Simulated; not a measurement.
Species: the mendelevium ion Md24+. Configuration: [Xe] 4f14 5d9.

All-electron calculation, Dirac Kohn-Sham, PBE, spin-unpolarised, spherical densities, finite nucleus; open shells fill j = l - 1/2 first; Fermi nuclear charge, rms radius 5.89 fm (estimated from 0.836 A^(1/3) + 0.57 fm). Program: a radial shooting solver on a logarithmic mesh with Libxc functionals.

Energy parts (hartree):
part                       energy
total                 -35605.7567
kinetic                46214.8720
electron-nucleus      -92606.8624
Hartree                11333.5741
exchange-correlation    -547.3404

Orbitals (lengths in bohr, moments of r in powers of bohr; r(max) is where P^2 peaks; r(90%) holds 90 % of the orbital's charge):
orbital  occ.  eigenvalue (hartree)      <r^2>    r(max)  r(90%)      <r>
1s1/2       2             -5378.858  0.0001990  0.006778  0.0221  0.01181
2s1/2       2             -1059.945   0.002882   0.04184  0.0777  0.04866
2p1/2       2             -1027.845   0.001934   0.02891  0.0666  0.03877
2p3/2       4             -801.5457   0.003089   0.03909  0.0819  0.05031
3s1/2       2             -291.5954    0.01873    0.1188   0.189   0.1273
3p1/2       2             -276.5276    0.01662    0.1092   0.181   0.1188
3p3/2       4             -223.0857    0.02262    0.1291   0.209   0.1394
3d3/2       4             -199.3882    0.01676   0.09854   0.186   0.1195
3d5/2       6             -189.2019    0.01833    0.1037   0.193   0.1254
4s1/2       2             -93.85080    0.08485    0.2630   0.392   0.2739
4p1/2       2             -86.78699    0.08343    0.2578   0.392   0.2704
4p3/2       4             -72.10585     0.1085    0.2952   0.446   0.3090
4d3/2       4             -60.96741     0.1050    0.2815   0.446   0.3020
4d5/2       6             -58.36389     0.1125    0.2917   0.461   0.3129
4f5/2       6             -43.73822     0.1000    0.2422   0.450   0.2939
4f7/2       8             -43.00309     0.1034    0.2466   0.457   0.2990
5s1/2       2             -37.33374     0.3286    0.5283   0.760   0.5426
5p1/2       2             -34.31280     0.3440    0.5367   0.782   0.5541
5p3/2       4             -30.11549     0.4309    0.6043   0.872   0.6209
5d3/2       4             -25.52489     0.4790    0.6277   0.928   0.6525
5d5/2       5             -24.82547     0.5058    0.6464   0.953   0.6708

The highest occupied level is 5d5/2 at -675.54 eV. Summed over all electrons, <r^2> = 11.17 bohr^2, which gives a Langevin (diamagnetic) susceptibility term of -8.84 x 10^-6 cm^3/mol. The electron density at the nucleus is 1.328e+07 e/bohr^3. For comparison, the ionisation energy in NIST's Atomic Spectra Database is 690 eV (theoretical). In exact Kohn-Sham theory the highest level is minus the ionisation energy, but local and semilocal functionals leave it too shallow, through self-interaction and a potential that decays too fast; potentials with the right tail come closer. The density falls to 0.001 e/bohr^3 at r = 1.60 bohr.

Beside tabulated values, note that spin-unpolarised runs miss the spin-polarisation part of the exchange energy of open shells.

Run time: the run behind this took 0.14 s of wall time on one thread (processor not recorded).
